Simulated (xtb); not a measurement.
C15H21GaO6, SMILES CC1=CC(C)=[O]->[Ga]23([O]1)([O]C(C)=CC(C)=[O]->2)[O]C(C)=CC(C)=[O]->3 (connectivity only; charge and spin as stated), neutral, multiplicity 1. All values are semi-empirical tight-binding results from xtb (GFN2-xTB unless named), good for trends rather than for accurate numbers. Geometry optimised at GFN2-xTB. The values are those of a single conformer.

Optimised geometry:

Bonded distances (Å): Ga1–O7 1.953, Ga1–O8 1.971, Ga1–O21 1.949, Ga1–O22 1.966, Ga1–O35 1.954, Ga1–O36 1.967, C2–C3 1.512, C2–H9 1.088, C2–H10 1.088, C2–H11 1.087, C3–C4 1.391, C3–O8 1.266, C4–C5 1.392, C4–H12 1.078, C5–C6 1.511, C5–O7 1.265, C6–H13 1.086, C6–H14 1.088, C6–H15 1.088, C16–C17 1.512, C16–H23 1.088, C16–H24 1.088, C16–H25 1.087, C17–C18 1.391, C17–O22 1.267, C18–C19 1.392, C18–H26 1.078, C19–C20 1.511, C19–O21 1.265, C20–H27 1.086, C20–H28 1.088, C20–H29 1.088, C30–C31 1.511, C30–H37 1.088, C30–H38 1.087, C30–H39 1.088, C31–C32 1.391, C31–O36 1.267, C32–C33 1.392, C32–H40 1.078, C33–C34 1.511, C33–O35 1.265, C34–H41 1.087, C34–H42 1.088, C34–H43 1.088. Bond angles (°): O7–Ga1–O8 88.4, O7–Ga1–O21 90.1, O7–Ga1–O22 92.4, O7–Ga1–O35 90.1, O7–Ga1–O36 176.9, O8–Ga1–O21 177.4, O8–Ga1–O22 89.4, O8–Ga1–O35 91.9, O8–Ga1–O36 88.9, O21–Ga1–O22 88.6, O21–Ga1–O35 90.1, O21–Ga1–O36 92.7, O22–Ga1–O35 177.3, O22–Ga1–O36 89.2, O35–Ga1–O36 88.4, C3–C2–H9 109.8, C3–C2–H10 110.1, C3–C2–H11 109.7, H9–C2–H10 108.2, H9–C2–H11 109.4, H10–C2–H11 109.6, C2–C3–C4 118.1, C2–C3–O8 116.5, C4–C3–O8 125.4, C3–C4–C5 122.6, C3–C4–H12 118.7, C5–C4–H12 118.7, C4–C5–C6 118.1, C4–C5–O7 125.4, C6–C5–O7 116.5, C5–C6–H13 109.7, C5–C6–H14 110.0, C5–C6–H15 109.9, H13–C6–H14 109.5, H13–C6–H15 109.5, H14–C6–H15 108.2, Ga1–O7–C5 129.0, Ga1–O8–C3 128.4, C17–C16–H23 109.8, C17–C16–H24 110.1, C17–C16–H25 109.7, H23–C16–H24 108.2, H23–C16–H25 109.4, H24–C16–H25 109.6, C16–C17–C18 118.1, C16–C17–O22 116.5, C18–C17–O22 125.4, C17–C18–C19 122.6, C17–C18–H26 118.7, C19–C18–H26 118.7, C18–C19–C20 118.1, C18–C19–O21 125.4, C20–C19–O21 116.5, C19–C20–H27 109.6, C19–C20–H28 110.1, C19–C20–H29 109.9, H27–C20–H28 109.6, H27–C20–H29 109.5, H28–C20–H29 108.2, Ga1–O21–C19 128.7, Ga1–O22–C17 128.2, C31–C30–H37 110.3, C31–C30–H38 109.7, C31–C30–H39 109.7, H37–C30–H38 109.7, H37–C30–H39 108.2, H38–C30–H39 109.3, C30–C31–C32 118.2, C30–C31–O36 116.5, C32–C31–O36 125.4, C31–C32–C33 122.6, C31–C32–H40 118.7, C33–C32–H40 118.7, C32–C33–C34 118.1, C32–C33–O35 125.3, C34–C33–O35 116.5, C33–C34–H41 109.7, C33–C34–H42 110.2, C33–C34–H43 109.8, H41–C34–H42 109.7, H41–C34–H43 109.4, H42–C34–H43 108.2, Ga1–O35–C33 128.2, Ga1–O36–C31 127.9.
Charge 0, spin multiplicity 1.

For metal compounds this method's bond lengths and energies can be far off.

Computed properties:
```yaml
orbital_gap: 2.96 eV
zero_point_energy: 205.8 kcal/mol
G − E(el) at 298.15 K (modified RRHO): 168.9 kcal/mol
```

Computed atomic charges and the Wiberg bond orders between heavy atoms:
charges (e) Ga1 0.11, C2 -0.13, C3 0.22, C4 -0.14, C5 0.22, C6 -0.13, O7 -0.26, O8 -0.27, H9 0.07, H10 0.06, H11 0.07, H12 0.04, H13 0.07, H14 0.07, H15 0.06, C16 -0.13, C17 0.22, C18 -0.14, C19 0.22, C20 -0.13, O21 -0.26, O22 -0.27, H23 0.07, H24 0.06, H25 0.07, H26 0.04, H27 0.07, H28 0.07, H29 0.06, C30 -0.13, C31 0.22, C32 -0.14, C33 0.22, C34 -0.13, O35 -0.26, O36 -0.27, H37 0.06, H38 0.07, H39 0.07, H40 0.04, H41 0.07, H42 0.06, H43 0.06. Bond orders C2–C3 1.00, C3–C4 1.37, C4–C5 1.36, C5–C6 1.00, Ga1–O7 0.64, C5–O7 1.42, Ga1–O8 0.63, C3–O8 1.41, C16–C17 1.00, C17–C18 1.37, C18–C19 1.36, C19–C20 1.00, Ga1–O21 0.65, C19–O21 1.42, Ga1–O22 0.64, C17–O22 1.41, C30–C31 1.00, C31–C32 1.37, C32–C33 1.36, C33–C34 1.00, Ga1–O35 0.64, C33–O35 1.42, Ga1–O36 0.63, C31–O36 1.41.
